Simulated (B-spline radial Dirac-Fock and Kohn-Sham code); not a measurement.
**The L3-M23M23 Auger spectrum of Rf²⁺**

System: rutherfordium as Rf²⁺, 1s2 2s2 2p6 3s2 3p6 3d10 4s2 4p6 4d10 4f14 5s2 5p6 5d10 5f14 6s2 6p6 7s2 (predicted ground configuration).

Method: relaxed Dirac-Fock hole states (ΔSCF) with Breit and QED corrections and a finite nucleus. Computed with a B-spline atomic structure program. The two-hole levels come from diagonalising the Coulomb interaction among the jj configurations; intensities are independent-particle Coulomb rates. Kinetic energies are from the vacuum level. The model has no electron correlation.

| kinetic energy (eV) | J | leading jj holes (weight) | leading LS term (weight) | intensity (%) |
| --- | --- | --- | --- | --- |
| 7252.3 | 0 | M2M2 (1.00) | ³P0 (0.66) | 0.1 |
| 8972.7 | 2 | M2M3 (1.00) | ¹D2 (0.67) | 34.6 |
| 8986.5 | 1 | M2M3 (1.00) | ³P1 (1.00) | 15.0 |
| 10661.0 | 0 | M3M3 (1.00) | ¹S0 (0.66) | 11.9 |
| 10689.6 | 2 | M3M3 (1.00) | ³P2 (0.67) | 38.3 |

The strongest line, by its leading LS label ³P2, lies at 10689.6 eV. The mean weight of the leading component is 1.00 in jj and 0.73 in LS coupling, so jj labels describe these levels better.

Run: 64 s of CPU time on 1 thread of Neoverse-V1 (shared host), peak memory 0.68 GiB.
